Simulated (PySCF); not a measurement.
## Two-component Hartree-Fock for Ac⁸⁰⁺ (actinium, charge +80)

Start: [He] 2s2 2p5; 2p1/2 filled at m_j = -1/2, +1/2; 2p3/2 filled at m_j = -1/2, +1/2, +3/2. Calculated with PySCF 2.14 in an uncontracted even-tempered set (16 s from 74 bohr⁻², ratio 2.4; 13 p from 97 bohr⁻², ratio 2.4; 5 d from 330 bohr⁻², ratio 2.6; 4 f from 490 bohr⁻², ratio 2.6): generalised Hartree-Fock with the X2C-1e Hamiltonian and a Gaussian nucleus; one run each with spin-orbit coupling (SO) switched off, then screened by Boettger's factors.

```
spinor shell  electrons  ε, spin-free (eV)  ε, screened SO (eV)  weight of nominal j (screened SO)  rms radius, screened SO (bohr)
       1s1/2          2          -116050.3            -115976.2                              1.000                          0.0160
       2s1/2          2           -27915.8             -27894.9                              1.000                          0.0637
       2p1/2          2           -24839.9             -27314.1                              1.000                          0.0534
       2p3/2          3           -24839.9             -23932.7                              1.000                          0.0620
```

```
   quantity     spin-free   screened SO
E (hartree)  -15856.75704  -15941.55138
        M_J           3/2           3/2
       ⟨J²⟩         3.750         3.750
       ⟨L²⟩         2.000         2.061
       ⟨S²⟩         0.750         0.811
```

Each row is a mean over spinors that exchange with the open shell spreads, by up to 82.494 eV (2s1/2).

Breit and QED terms are absent; they matter most for the inner s and p1/2 levels.

Densities and radii are taken from the X2C orbitals without a picture-change correction, which distorts them close to the nucleus.

Without spin-orbit coupling the j labels of p, d and f shells carry no meaning; the spin-free column gives the mean over the occupied spinors of each nl shell.
